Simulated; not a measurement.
Harmonic frequencies (cm⁻¹) at PBE0-D4/def2-TZVP from the program: 42, 265, 470, 690, 976, 1005, 1090, 1329, 1431, 1792, 2660, 2860.

Each molecule was computed in one conformer, which needn't be the lowest.

Q: Which molecule is it?
A. `FC1BO1`
B. `FB1CO1`
C. `NC1=CC1`
D. `O=CBF`

A: D.

Wall times of runs on species here: PBE0-D4/def2-TZVP vibrational analysis (4 runs), 24 to 88 s each. They ran on 2 threads of various Arm Neoverse and Intel Xeon processors. Shared hosts; development build.
